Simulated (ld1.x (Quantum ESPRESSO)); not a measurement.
**Scattering properties, RRKJ potential for Es**

einsteinium, norm-conserving RRKJ (Kleinman–Bylander form), made with ld1.x (Quantum ESPRESSO) 7.5 (LDA (PZ), scalar-relativistic). Core [Xe] 4f14 5d10 6s2, reference 5f11 6p6 6d0.5 7s1.5 7p0. Waves: 6p (bound): rc 2.80 bohr; 6d (bound): rc 4.15 bohr; 5f (bound): rc 1.45 bohr; 7s (bound): rc 2.55 bohr. Local part: the s channel. Core correction: a·sin(br)/r model core inside 1.25 bohr. rho0 = 0.01.

The phase is arctan(r·u′/u) with u = r·R(r), unwrapped; energies in Ry, scanned from -4 to 5 Ry. A pole is an energy at which the radial function vanishes at the test radius. The pseudo phase is shifted by a multiple of π to meet the all-electron one at the reference energy, and phase errors are pseudo minus all-electron; the curves can meet again beyond the range given. Levels narrower than the energy grid can be missing from the lists of poles. n/a: not evaluated, since a narrow level or a reset projector energy made the automatic matching unsafe.

```json
{"channel": "s", "radius (bohr)": "4.48", "reference energy (Ry)": "-0.31", "poles, all-electron": "0.08, 2.87", "poles, pseudo": "0.07, 1.84, 3.92", "unbroken range about the reference energy with phases within 0.05 rad": "below 0.7", "phase error 1 Ry above the reference energy (rad)": "-0.046"}
{"channel": "p", "radius (bohr)": "4.48", "reference energy (Ry)": "-1.81", "poles, all-electron": "0.87, 4.03", "poles, pseudo": "1.05, 4.80", "unbroken range about the reference energy with phases within 0.05 rad": "n/a", "phase error 1 Ry above the reference energy (rad)": "n/a"}
{"channel": "d", "radius (bohr)": "4.48", "reference energy (Ry)": "-0.06", "poles, all-electron": "0.16, 2.21", "poles, pseudo": "0.16, 2.58", "unbroken range about the reference energy with phases within 0.05 rad": "below 0.6", "phase error 1 Ry above the reference energy (rad)": "+0.357"}
{"channel": "f", "radius (bohr)": "4.48", "reference energy (Ry)": "-0.34", "poles, all-electron": "-0.33, 1.62, 4.28", "poles, pseudo": "-0.33, 1.90", "unbroken range about the reference energy with phases within 0.05 rad": "below 0.4", "phase error 1 Ry above the reference energy (rad)": "+0.229"}
```

Phases in the d channel:

```json
{"E (Ry)": "-4.00", "all-electron": "1.459", "pseudo": "1.459"}
{"E (Ry)": "-3.76", "all-electron": "1.455", "pseudo": "1.455"}
{"E (Ry)": "-3.52", "all-electron": "1.451", "pseudo": "1.451"}
{"E (Ry)": "-3.28", "all-electron": "1.447", "pseudo": "1.447"}
{"E (Ry)": "-3.04", "all-electron": "1.442", "pseudo": "1.442"}
{"E (Ry)": "-2.80", "all-electron": "1.436", "pseudo": "1.436"}
{"E (Ry)": "-2.56", "all-electron": "1.430", "pseudo": "1.430"}
{"E (Ry)": "-2.32", "all-electron": "1.423", "pseudo": "1.423"}
{"E (Ry)": "-2.08", "all-electron": "1.414", "pseudo": "1.414"}
{"E (Ry)": "-1.84", "all-electron": "1.404", "pseudo": "1.404"}
{"E (Ry)": "-1.60", "all-electron": "1.391", "pseudo": "1.392"}
{"E (Ry)": "-1.36", "all-electron": "1.375", "pseudo": "1.376"}
{"E (Ry)": "-1.12", "all-electron": "1.354", "pseudo": "1.354"}
{"E (Ry)": "-0.88", "all-electron": "1.323", "pseudo": "1.323"}
{"E (Ry)": "-0.64", "all-electron": "1.271", "pseudo": "1.272"}
{"E (Ry)": "-0.40", "all-electron": "1.156", "pseudo": "1.158"}
{"E (Ry)": "-0.16", "all-electron": "0.529", "pseudo": "0.532"}
{"E (Ry)": "0.08", "all-electron": "-1.448", "pseudo": "-1.445"}
{"E (Ry)": "0.32", "all-electron": "-1.713", "pseudo": "-1.703"}
{"E (Ry)": "0.56", "all-electron": "-1.885", "pseudo": "-1.855"}
{"E (Ry)": "0.80", "all-electron": "-2.227", "pseudo": "-2.102"}
{"E (Ry)": "1.04", "all-electron": "-3.468", "pseudo": "-2.900"}
{"E (Ry)": "1.28", "all-electron": "-4.301", "pseudo": "-4.069"}
{"E (Ry)": "1.52", "all-electron": "-4.519", "pseudo": "-4.419"}
{"E (Ry)": "1.76", "all-electron": "-4.616", "pseudo": "-4.550"}
{"E (Ry)": "2.00", "all-electron": "-4.674", "pseudo": "-4.620"}
{"E (Ry)": "2.24", "all-electron": "-4.716", "pseudo": "-4.666"}
{"E (Ry)": "2.48", "all-electron": "-4.754", "pseudo": "-4.700"}
{"E (Ry)": "2.72", "all-electron": "-4.792", "pseudo": "-4.729"}
{"E (Ry)": "2.96", "all-electron": "-4.839", "pseudo": "-4.756"}
{"E (Ry)": "3.20", "all-electron": "-4.909", "pseudo": "-4.784"}
{"E (Ry)": "3.44", "all-electron": "-5.048", "pseudo": "-4.815"}
{"E (Ry)": "3.68", "all-electron": "-5.520", "pseudo": "-4.857"}
{"E (Ry)": "3.92", "all-electron": "-7.035", "pseudo": "-4.919"}
{"E (Ry)": "4.16", "all-electron": "-7.530", "pseudo": "-5.036"}
{"E (Ry)": "4.40", "all-electron": "-7.670", "pseudo": "-5.359"}
{"E (Ry)": "4.64", "all-electron": "-7.736", "pseudo": "-6.587"}
{"E (Ry)": "4.88", "all-electron": "-7.776", "pseudo": "-7.396"}
```

The run behind this took 4.7 s of wall time on one thread (processor not recorded).
